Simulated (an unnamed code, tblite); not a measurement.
Removing and adding an electron: Cu(NCMe)(SMe) (C3H6CuNS). The state is a singlet with charge 0. Geometry: r2SCAN-D4/def2-SVP. The unnamed code, gas phase; energy differences of separate SCF runs; the oxidised species was run as a doublet alone; the reduced species was run as a doublet alone.

| atom | x (Å) | y (Å) | z (Å) |
| --- | --- | --- | --- |
| Cu1 | -0.107 | -0.599 | 0.937 |
| N2 | 0.394 | -0.671 | -0.808 |
| C3 | 0.715 | -0.714 | -1.928 |
| C4 | 1.113 | -0.775 | -3.317 |
| H5 | 1.320 | -1.818 | -3.602 |
| H6 | 2.022 | -0.177 | -3.484 |
| H7 | 0.310 | -0.386 | -3.963 |
| S8 | -0.677 | -0.589 | 2.987 |
| C9 | -1.187 | 1.158 | 3.236 |
| H10 | -0.360 | 1.864 | 3.060 |
| H11 | -1.505 | 1.266 | 4.285 |
| H12 | -2.037 | 1.440 | 2.596 |

The xTB rows come from tblite. HSE06 is defined as in plane-wave codes, on full-range PBE exchange. Correlated methods freeze 18 core orbitals. The rows differ in basis, and correlated rows in double-zeta sets carry the largest basis error. HOMO above LUMO, or a gap near zero within one spin, warns that the state may not be the lowest or that an electron is smeared out.

```tsv
level	−HOMO (eV)	vertical IE (eV)	−LUMO (eV)	vertical EA (eV)	HOMO–LUMO gap (eV)	IE − EA (eV)	remarks
GFN1-xTB	9.59	12.63	7.64	4.39	1.95	8.24	–
HF/def2-SVP	–	5.55	–	–	–	–	test for broken spin undecided (singlet)
PBE-D4/def2-TZVPD	4.13	–	1.92	-0.19	2.21	–	HOMO above zero (-1 doublet), gap within one spin near zero (-1 doublet)
PBE0-D4/def2-TZVP	4.93	6.90	0.94	–	4.00	–	–
HSE06-D4/def2-TZVPD	4.65	–	1.41	-0.25	3.24	–	HOMO above zero (-1 doublet)
MP2/def2-SVP	–	6.56	–	–	–	–	test for broken spin undecided (singlet)
```

(1) Estimate the rows for GFN2-xTB, PBE-D4/def2-TZVP, PBE0-D4/def2-TZVPD, HSE06-D4/def2-TZVP, CCSD/def2-SVP, CCSD(T)/def2-SVP.

Results:

(1) 
```tsv
level	−HOMO (eV)	vertical IE (eV)	−LUMO (eV)	vertical EA (eV)	HOMO–LUMO gap (eV)	IE − EA (eV)	remarks
GFN2-xTB	8.51	11.68	7.38	3.86	1.13	7.82	–
PBE-D4/def2-TZVP	4.00	6.94	1.83	–	2.16	–	–
PBE0-D4/def2-TZVPD	5.04	–	1.04	-0.26	4.00	–	HOMO above zero (-1 doublet)
HSE06-D4/def2-TZVP	4.54	6.90	1.31	–	3.23	–	–
CCSD/def2-SVP	–	6.38	–	–	–	–	test for broken spin undecided (singlet)
CCSD(T)/def2-SVP	–	6.44	–	–	–	–	test for broken spin undecided (singlet)
```

   A HOMO above zero means that the electron is unbound at that level or that self-interaction error raises the level; the energy of removing that electron tells which. Raw xTB energy differences between charge states are shifted by several eV; the methods need an empirical correction for them. A negative affinity means that the extra electron isn't bound; its size then hangs on the basis.

Time and hardware (inputs of 12 atoms): wall time on Arm Neoverse V2. For example: PBE-D4/def2-TZVP single point in the unnamed code (2 runs), 2.7 to 5.5 s each on 4 threads; PBE0-D4/def2-TZVP single point in the unnamed code (2 runs), 4.8 to 12 s each on 4 threads; PBE-D4/def2-TZVPD single point in the unnamed code (2 runs), 4.3 to 23 s each on 4 threads; PBE0-D4/def2-TZVPD single point in the unnamed code (2 runs), 6.5 to 49 s each on 4 threads. The hosts were shared, so the times are rough. The unnamed code was a development build.
